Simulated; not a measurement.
Input (BLYP/def2-TZVPD):

Input:
```yaml
crystal:
  periodic: [false, false, false]
  atoms:
    - {symbol: C, position_ang: [-1.91608611, 0.12897384, -0.02406549]}
    - {symbol: C, position_ang: [-0.50380251, 0.39037886, 0.45132899]}
    - {symbol: C, position_ang: [0.44953672, -0.23011568, -0.25094355]}
    - {symbol: C, position_ang: [1.93122570, -0.12686495, 0.02827151]}
    - {symbol: H, position_ang: [-1.99758564, -0.55324551, -0.90801092]}
    - {symbol: H, position_ang: [-2.42411750, 1.06593423, -0.29487500]}
    - {symbol: H, position_ang: [-2.53012608, -0.30912531, 0.77615479]}
    - {symbol: H, position_ang: [0.21165144, -0.88898661, -1.12039148]}
    - {symbol: H, position_ang: [2.08760298, 0.53074106, 0.88802795]}
    - {symbol: H, position_ang: [2.49710396, 0.28338008, -0.82412359]}
    - {symbol: H, position_ang: [2.39022800, -1.10293036, 0.25566948]}
basis:
  gaussian:
    orbitals: def2-TZVPD
hamiltonian:
  xc: {name: BLYP}
total_charge: -1
output: {forces: true}
```

End of the output:

```
WARN dft: RAYON_NUM_THREADS=4 ignored (pool sized by the plan → 4); use --threads N
Functional definition: BLYP
integrals: 0.09 GiB planned
1053 factors; their error is unknown
mean field: 0.93 GiB planned
mean field evaluation 1: about -4248.2937 eV, gradient 6.5e1 eV
mean field evaluation 2: about -4124.7225 eV, gradient 1.8e2 eV
mean field evaluation 4: about -4258.1653 eV, gradient 2.4e1 eV
mean field evaluation 8: about -4259.6458 eV, gradient 3.5e-1 eV
mean field evaluation 16: about -4259.5990 eV, gradient 4.6e-4 eV
mean field -4259.59896038 eV, -156.5373745340 hartree, gradient 8.6e-6 eV, S^2 0.000000; 0 other end points of the search recorded, 0 dependent functions left out
the calculation of the forces begins
reference -4259.59934522 eV, -156.5373886767 hartree; 16, 16 occupied and 195, 195 virtual orbitals, 1053 factors
Total energy: -4259.59934522 eV, -156.5373886767 hartree
Atom 0 at    -1.916086     0.128974    -0.024065 Å, force    -0.128100     0.147361     0.176512 eV/Å
Atom 1 at    -0.503803     0.390379     0.451329 Å, force    -0.165248    -0.061424    -0.095216 eV/Å
Atom 2 at     0.449537    -0.230116    -0.250944 Å, force     0.271481     0.055192     0.097730 eV/Å
Atom 3 at     1.931226    -0.126865     0.028272 Å, force     0.056950    -0.004969    -0.000743 eV/Å
Atom 4 at    -1.997586    -0.553246    -0.908011 Å, force     0.035090    -0.133915    -0.168455 eV/Å
Atom 5 at    -2.424117     1.065934    -0.294875 Å, force    -0.117438     0.165626    -0.045146 eV/Å
Atom 6 at    -2.530126    -0.309125     0.776155 Å, force    -0.135771    -0.072168     0.140071 eV/Å
Atom 7 at     0.211651    -0.888987    -1.120391 Å, force    -0.085519    -0.110947    -0.150906 eV/Å
Atom 8 at     2.087603     0.530741     0.888028 Å, force     0.071273     0.130657     0.174800 eV/Å
Atom 9 at     2.497104     0.283380    -0.824124 Å, force     0.109007     0.076757    -0.169056 eV/Å
Atom 10 at     2.390228    -1.102930     0.255669 Å, force     0.088275    -0.192168     0.040409 eV/Å
Dipole moment:     0.188835    -0.237660    -0.286434 e Å
```
